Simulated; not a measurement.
`C[Se][GaH][F]` → `[CH2]` (triplet) + `[F][GaH][SeH]` at 600 K and 1 bar (formal loss of a carbene).

Isolated molecules relaxed with PBE0-D4/def2-TZVP; ΔE leaves out vibrations. CCSD(T)/CBS adds triple-zeta CCSD(T) − MP2 to the extrapolated MP2 energy (def2 sets, frozen cores). This one scheme is used for every species. Triplets are unrestricted, without spin–orbit coupling. For Ga, Se outer-core shells are correlated without core-valence functions, which leaves a few kJ/mol of doubt a bond. Scalar relativity is left out up to krypton. Each species was taken in one conformer, which may not be the lowest.

| species | CCSD(T)/CBS energy (Eh) | H − E (kJ/mol) | S (J/(mol·K)) |
| --- | --- | --- | --- |
| `C[Se][GaH][F]` | -4464.97288 | 178.5 | 436.3 |
| `[CH2]` (triplet) | -39.09499 | 66.5 | 220.8 |
| `[F][GaH][SeH]` | -4425.71391 | 85.6 | 373.7 |

H − E and S are ideal-gas, rigid-rotor, harmonic terms from PBE0-D4/def2-TZVP, for one conformer and one mirror image of each species, with the whole ground term of open shells counted as degenerate. 1 Eh = 2625.50 kJ/mol, R = 8.31446 J/(mol·K).

Q: By hand: ΔE, ΔH, ΔS and ΔG.

A: ΔE = (-39.09499) + (-4425.71391) − (-4464.97288) = 0.16398 Eh = 430.5 kJ/mol. Δ(H − E) = 66.5 + 85.6 − 178.5 = -26.4, so ΔH = 404.1 kJ/mol. ΔS = 220.8 + 373.7 − 436.3 = 158.2 J/(mol·K). ΔG = 404.1 − 600 × (158.2)/1000 = 309.2 kJ/mol.

Q: By hand: the equilibrium constant, and the temperature at which ΔG would vanish if ΔH and ΔS stayed fixed.

A: log₁₀ K = −ΔG/(RT ln 10) = -26.9. ΔG = 0 at ΔH/ΔS = 2554 K, far beyond where these terms or the molecules hold.

The number of gas molecules changes by +1, which sets the sign of ΔS. A doubt of 5 kJ/mol in ΔE shifts log₁₀ K by 0.4 here. Other conformers and mirror images would add mixing entropy, several J/(mol·K) or more a flexible species. A triplet takes part, so the spin changes. These are equilibria of isolated gas molecules and say nothing of rates. Largest T1 diagnostic: 0.012 (customary marks: 0.02 for closed shells, 0.045 for open ones).

Wall times of runs on species here (3 to 8 atoms): PBE0-D4/def2-TZVP relaxation (3 runs), 2.4 s to 2 min each; PBE0-D4/def2-TZVP vibrational analysis (3 runs), 1.9 s to 2.2 min each. They ran on 2 to 4 threads of AMD EPYC 7R13 (where recorded). Some hosts were shared, so the times are rough. The program was a development build.
